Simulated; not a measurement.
Reaction (formal exchange of groups at a C–C bond): `CC(C)(C)[O][Ge][Cl]` + `C/C=C/CC` → `C/C=C/C(C)C` + `CC(C)[O][Ge][Cl]`

Gas-phase electronic energies from the program, PBE0-D4/def2-TZVP geometries. CCSD(T)/CBS adds triple-zeta CCSD(T) − MP2 to the extrapolated MP2 energy (def2 sets, frozen cores). Double bonds are as drawn, so ΔE can hold a change between cis and trans. DFT in def2-TZVPP. B3LYP here is the variant with VWN-RPA as its local correlation; programs differ in this. For Ge outer-core shells are correlated without core-valence functions, which leaves a few kJ/mol of doubt a bond. Scalar relativity is left out up to krypton. One conformer a species, not always the lowest.

```json
{"level": "PBE-D4", "ΔE (kJ/mol)": "10.5", "difference from CCSD(T)/CBS": "-2.5"}
{"level": "r2SCAN-D4", "ΔE (kJ/mol)": "12.4", "difference from CCSD(T)/CBS": "-0.6"}
{"level": "PBE0-D4", "ΔE (kJ/mol)": "10.6", "difference from CCSD(T)/CBS": "-2.4"}
{"level": "B3LYP-D4", "ΔE (kJ/mol)": "11.6", "difference from CCSD(T)/CBS": "-1.4"}
{"level": "ωB97X-V", "ΔE (kJ/mol)": "11.8", "difference from CCSD(T)/CBS": "-1.2"}
{"level": "ωB97M-V", "ΔE (kJ/mol)": "12.2", "difference from CCSD(T)/CBS": "-0.8"}
{"level": "B2PLYP", "ΔE (kJ/mol)": "11.9", "difference from CCSD(T)/CBS": "-1.1"}
{"level": "PBE", "ΔE (kJ/mol)": "9.8", "difference from CCSD(T)/CBS": "-3.2"}
{"level": "r2SCAN", "ΔE (kJ/mol)": "12.1", "difference from CCSD(T)/CBS": "-0.9"}
{"level": "PBE0", "ΔE (kJ/mol)": "10.0", "difference from CCSD(T)/CBS": "-3.0"}
{"level": "B3LYP", "ΔE (kJ/mol)": "10.6", "difference from CCSD(T)/CBS": "-2.4"}
{"level": "HF/def2-TZVPP", "ΔE (kJ/mol)": "11.4", "difference from CCSD(T)/CBS": "-1.6"}
{"level": "MP2/def2-TZVPP", "ΔE (kJ/mol)": "13.4", "difference from CCSD(T)/CBS": "0.4"}
{"level": "SCS-MP2/def2-TZVPP", "ΔE (kJ/mol)": "12.8", "difference from CCSD(T)/CBS": "-0.2"}
{"level": "CCSD/def2-TZVPP", "ΔE (kJ/mol)": "12.3", "difference from CCSD(T)/CBS": "-0.7"}
{"level": "CCSD(T)/def2-TZVPP", "ΔE (kJ/mol)": "12.8", "difference from CCSD(T)/CBS": "-0.2"}
{"level": "HF/def2-QZVPP", "ΔE (kJ/mol)": "11.3", "difference from CCSD(T)/CBS": "-1.7"}
{"level": "MP2/def2-QZVPP", "ΔE (kJ/mol)": "13.5", "difference from CCSD(T)/CBS": "0.5"}
{"level": "SCS-MP2/def2-QZVPP", "ΔE (kJ/mol)": "12.9", "difference from CCSD(T)/CBS": "-0.1"}
{"level": "HF/CBS(def2)", "ΔE (kJ/mol)": "11.3", "difference from CCSD(T)/CBS": "-1.7"}
{"level": "MP2/CBS(def2)", "ΔE (kJ/mol)": "13.6", "difference from CCSD(T)/CBS": "0.6"}
{"level": "CCSD/CBS(def2)", "ΔE (kJ/mol)": "12.5", "difference from CCSD(T)/CBS": "-0.5"}
{"level": "CCSD(T)/CBS", "ΔE (kJ/mol)": "13.0", "difference from CCSD(T)/CBS": "0"}
```

Largest T1 diagnostic among the species: 0.014.

CCSD(T)/CBS has its own doubt, a few kJ/mol and more with outer-core shells, so smaller differences from it don't rank the levels.

Wall-clock times of runs on species here (13 to 18 atoms): PBE-D4/def2-TZVPP single point (4 runs), 1.8 to 9 s each on 2 to 4 threads, plus one NVIDIA H100 GPU for 3 of the runs; B3LYP-D4/def2-TZVPP single point (4 runs), 3.2 to 12 s each on 2 to 4 threads, plus one NVIDIA H100 GPU for 3 of the runs; wB97X-V/def2-TZVPP single point (4 runs), 4.1 to 16 s each on 2 to 4 threads, plus one NVIDIA H100 GPU for 3 of the runs; wB97M-V/def2-TZVPP single point (4 runs), 6 to 13 s each on 2 to 4 threads, plus one NVIDIA H100 GPU for 3 of the runs; CCSD(T)/def2-TZVPP single point (4 runs), 12 s to 2.6 min each on 2 to 4 threads, plus one NVIDIA H100 GPU for 3 of the runs; PBE0-D4/def2-TZVP vibrational analysis (2 runs), 2.1 to 2.3 min each on 4 threads, plus one NVIDIA H100 GPU for one of the runs. They ran on AMD EPYC 7R13 or Intel Xeon 6975P-C. The hosts and some GPUs were shared, so the times are rough. The program was a development build.
